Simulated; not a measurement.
Consider the substitution at a C–C bond: `C=C(C)C(=O)Cl` + `[SH][GeH2][Cl]` → `C[S][GeH2][Cl]` + `C=CC(=O)Cl`.

Computed with an electronic-structure code on PBE0-D4/def2-TZVP structures; ΔE is electronic, products minus reactants. CCSD(T)/CBS adds triple-zeta CCSD(T) − MP2 to the extrapolated MP2 energy (def2 sets, frozen cores). Functionals use def2-TZVPP. HSE06 is defined as in plane-wave codes. For Ge outer-core shells are correlated without core-valence functions, which leaves a few kJ/mol of doubt a bond. Scalar relativity is left out up to krypton. One conformer a species, not always the lowest.

`C=C(C)C(=O)Cl`:

Cartesian coordinates in Å:
```
C 1.156 0.933 0.311
C 0.185 0.058 0.051
C -1.200 0.451 -0.340
C 0.565 -1.375 0.174
O 1.626 -1.804 0.475
Cl -0.769 -2.512 -0.183
H 0.977 2.000 0.248
H 2.146 0.595 0.591
H -1.937 0.069 0.369
H -1.466 0.049 -1.320
H -1.282 1.538 -0.376
```

`[SH][GeH2][Cl]`:

Cartesian coordinates in Å:
```
S 1.081 0.216 1.386
Ge -0.486 -0.186 -0.113
Cl 0.337 -1.196 -1.831
H 1.659 1.186 0.658
H -1.098 1.114 -0.643
H -1.492 -1.135 0.542
```

`C[S][GeH2][Cl]`:

Cartesian coordinates in Å:
```
C 1.222 0.438 -0.853
S 0.787 -1.149 -0.088
Ge -1.048 -0.544 0.950
Cl -2.531 0.093 -0.491
H 0.439 0.767 -1.535
H 1.411 1.203 -0.099
H 2.138 0.266 -1.419
H -1.606 -1.759 1.696
H -0.811 0.684 1.840
```

`C=CC(=O)Cl`:

Z-matrix (Å, degrees):
```
C
C 1 1.328
H 1 1.084 2 120.6
H 1 1.083 2 121.2 3 180.0
C 2 1.473 1 119.8 3 0.0
H 2 1.082 1 122.8 3 -180.0
Cl 5 1.785 2 111.9 1 -180.0
O 5 1.184 2 127.5 1 0.0
```

Q: Is it downhill or uphill in electronic energy at CCSD(T)/CBS, and by how much? (Best estimate.)

A: The calculation gave: Uphill: ΔE = +0.20 eV.

Q: What do these levels give: LDA (SPW92), revPBE-D4, B97M-V, BHLYP-D4, CAM-B3LYP-D4, revPBE, PBE0, r2SCAN0, HSE06, HF/def2-TZVPP, CCSD/def2-TZVPP, MP2/CBS(def2)? (Estimate.)

A: the program gave: LDA (SPW92) 0.30, revPBE-D4 0.18, B97M-V 0.23, BHLYP-D4 0.19, CAM-B3LYP-D4 0.21, revPBE 0.14, PBE0 0.20, r2SCAN0 0.22, HSE06 0.20, HF/def2-TZVPP 0.16, CCSD/def2-TZVPP 0.23, MP2/CBS(def2) 0.21 eV.

Largest T1 diagnostic among the species: 0.015.

Leaving LDA and LC-ωPBE aside and taking each functional with its dispersion term where it has one, the values, not all of them listed here, spread over 0.08 eV, from BLYP-D4 to B97M-V. LDA lies +0.12 eV from PBE without D4. From BLYP to BHLYP (50 % exact exchange), in def2-TZVPP and without D4, ΔE moves by +0.05 eV. At CCSD(T), def2-SVP lies +0.15 eV from the extrapolated value and def2-TZVPP +0.03 eV.

Wall times of runs on species here (6 to 11 atoms): BLYP-D4/def2-TZVPP single point (4 runs), 1.4 to 2.2 s each on 2 to 4 threads; LC-wPBE/def2-TZVPP single point (2 runs), 1.8 to 2.5 s each on 4 threads; BHLYP-D4/def2-TZVPP single point (4 runs), 2.1 to 3.7 s each on 2 to 4 threads; CCSD(T)/def2-SVP single point (4 runs), 2.3 to 6.5 s each on 2 to 4 threads; PBE0-D4/def2-TZVP relaxation (4 runs), 17 to 46 s each on 2 to 4 threads; CCSD(T)/def2-TZVPP single point (4 runs), 35 s to 3.4 min each on 2 to 4 threads. They ran on Arm Neoverse V1 or Arm Neoverse V2 (where recorded). Some hosts were shared with other jobs. The program was a development build.
